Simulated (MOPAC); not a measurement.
Job for MOPAC: PM7 on FGaH4O (SMILES O.[F][GaH2]), a point of a bond scan (R = 2.629 Å).

```
PM7 1SCF PRECISE CHARGE=0 THREADS=1
FGaH4O

Ga     0.35456496 1    -0.41925866 1    -0.04569609 1
H      0.62777610 1    -1.19264869 1     1.27827245 1
H      1.26663665 1    -0.18702205 1    -1.29555498 1
F     -1.41404782 1    -0.28321277 1    -0.43270988 1
O      0.03842161 1     1.62799176 1     0.61154418 1
H     -2.51819816 1     1.55164470 1     0.00224206 1
H      0.44160570 1     2.30195500 1     0.05002015 1
```

Output:

```
*******************************************************************************
 **                                                                           **
 **                              MOPAC v23.2.5                                **
 **                                                                           **
 *******************************************************************************
 ** MOPAC's Digital Object Identifier: https://doi.org/10.5281/zenodo.6511958 **
 **                                                                           **
 ** Please cite the open-source release paper for use of this MOPAC version:  **
 ** J. E. Moussa and J. J. P. Stewart (2026)                                  **
 ** MOPAC: An open-source semiempirical molecular orbital program             **
 ** J. Open Source Softw., 11(119), 8025, https://doi.org/10.21105/joss.08025 **
 *******************************************************************************

                              PM7 CALCULATION RESULTS

 *******************************************************************************
 *  PM7        - The PM7 Hamiltonian to be used
 *
 *
 *
 *                 CHARGE ON SYSTEM = 0
 *
 *
 *
 *  PRECISE    - TIGHTER CRITERIA TO BE USED
 *  1SCF       - DO 1 SCF AND THEN STOP
 *  THREADS=1  - MULTI-THREADING NOT USED
 *  T=         - A TIME OF 172800.0 SECONDS REQUESTED
 *  DUMP=N     - RESTART FILE WRITTEN EVERY 7200.0 SECONDS REQUESTED
 *******************************************************************************
PM7 1SCF PRECISE CHARGE=0 THREADS=1
 FGaH4O

   ATOM   CHEMICAL          X               Y               Z
  NUMBER   SYMBOL      (ANGSTROMS)     (ANGSTROMS)     (ANGSTROMS)

     1      Ga          0.35456496  *  -0.41925866  *  -0.04569609  *
     2       H          0.62777610  *  -1.19264869  *   1.27827245  *
     3       H          1.26663665  *  -0.18702205  *  -1.29555498  *
     4       F         -1.41404782  *  -0.28321277  *  -0.43270988  *
     5       O          0.03842161  *   1.62799176  *   0.61154418  *
     6       H         -2.51819816  *   1.55164470  *   0.00224206  *
     7       H          0.44160570  *   2.30195500  *   0.05002015  *



          CARTESIAN COORDINATES

    NO.       ATOM           X           Y           Z

     1        Ga          0.3546     -0.4193     -0.0457
     2         H          0.6278     -1.1926      1.2783
     3         H          1.2666     -0.1870     -1.2956
     4         F         -1.4140     -0.2832     -0.4327
     5         O          0.0384      1.6280      0.6115
     6         H         -2.5182      1.5516      0.0022
     7         H          0.4416      2.3020      0.0500

 General Reference for PM7:
 "Optimization of Parameters for Semiempirical Methods VI: More Modifications to the
 NDDO Approximations and Re-optimization of Parameters", J. J. P. Stewart, J. Mol. Mod., 1:32, 19 (2013)
 https://link.springer.com/article/10.1007/s00894-012-1667-x

           Empirical Formula: H4 O Ga F  =     7 atoms



      MOLECULAR POINT GROUP   :   C1


      RHF CALCULATION, NO. OF DOUBLY OCCUPIED LEVELS = 10


 -------------------------------------------------------------------------------
 PM7 1SCF PRECISE CHARGE=0 THREADS=1
 FGaH4O



     1SCF WAS SPECIFIED, SO BFGS WAS NOT USED
     SCF FIELD WAS ACHIEVED


                              PM7 CALCULATION
                                                       MOPAC v23.2.5 Linux




          FINAL HEAT OF FORMATION =         -6.42653 KCAL/MOL =     -26.88861 KJ/MOL


          COSMO AREA              =        103.51 SQUARE ANGSTROMS
          COSMO VOLUME            =         84.52 CUBIC ANGSTROMS

          IONIZATION POTENTIAL    =          9.700391 EV
          HOMO LUMO ENERGIES (EV) =         -9.700 -3.616
          NO. OF FILLED LEVELS    =         10
          MOLECULAR WEIGHT        =        108.7644         POINT GROUP:  C1

          MOLECULAR DIMENSIONS (Angstroms)

            Atom       Atom       Distance
            H     6    H     2     4.36538
            F     4    H     7     3.21528
            H     3    H     2     2.57478


          SCF CALCULATIONS        =          1





   ATOM   CHEMICAL          X               Y               Z
  NUMBER   SYMBOL      (ANGSTROMS)     (ANGSTROMS)     (ANGSTROMS)

     1      Ga          0.35456496  *  -0.41925866  *  -0.04569609  *
     2       H          0.62777610  *  -1.19264869  *   1.27827245  *
     3       H          1.26663665  *  -0.18702205  *  -1.29555498  *
     4       F         -1.41404782  *  -0.28321277  *  -0.43270988  *
     5       O          0.03842161  *   1.62799176  *   0.61154418  *
     6       H         -2.51819816  *   1.55164470  *   0.00224206  *
     7       H          0.44160570  *   2.30195500  *   0.05002015  *

                             CARTESIAN COORDINATES

   1   Ga        0.354564960    -0.419258660    -0.045696090
   2    H        0.627776100    -1.192648690     1.278272450
   3    H        1.266636650    -0.187022050    -1.295554980
   4    F       -1.414047820    -0.283212770    -0.432709880
   5    O        0.038421610     1.627991760     0.611544180
   6    H       -2.518198160     1.551644700     0.002242060
   7    H        0.441605700     2.301955000     0.050020150


           Empirical Formula: H4 O Ga F  =     7 atoms



      MOLECULAR POINT GROUP   :   C1


                  EIGENVALUES
 -36.03178 -25.03272 -18.35877 -13.75333 -13.34042 -13.05423 -12.48871 -10.35959
  -9.97514  -9.70039  -3.61585   2.81345   3.62437   4.56669   5.41286   7.36416


              NET ATOMIC CHARGES AND DIPOLE CONTRIBUTIONS

  ATOM NO.   TYPE          CHARGE      No. of ELECS.   s-Pop       p-Pop
    1         Ga           0.398503        2.6015     1.17201     1.42948
    2          H           0.030321        0.9697     0.96968
    3          H           0.009807        0.9902     0.99019
    4          F          -0.632858        7.6329     1.96633     5.66653
    5          O          -0.861622        6.8616     1.87822     4.98340
    6          H           0.754030        0.2460     0.24597
    7          H           0.301819        0.6982     0.69818
 DIPOLE           X         Y         Z       TOTAL
 POINT-CHG.    -3.511     2.095    -1.097     4.233
 HYBRID        -0.895     0.774    -0.197     1.199
 SUM           -4.406     2.869    -1.294     5.415


          ATOMIC ORBITAL ELECTRON POPULATIONS

     Atom    s        px        py        pz
    1 Ga   1.17201   0.35354   0.32830   0.74764
    2  H   0.96968
    3  H   0.99019
    4  F   1.96633   1.73724   1.95027   1.97902
    5  O   1.87822   1.71866   1.56811   1.69664
    6  H   0.24597
    7  H   0.69818

 **********************
 *                    *
 * JOB ENDED NORMALLY *
 *                    *
 **********************




 == MOPAC DONE ==
```

The run finished.

Cost: around 0.020 core-seconds (rough).
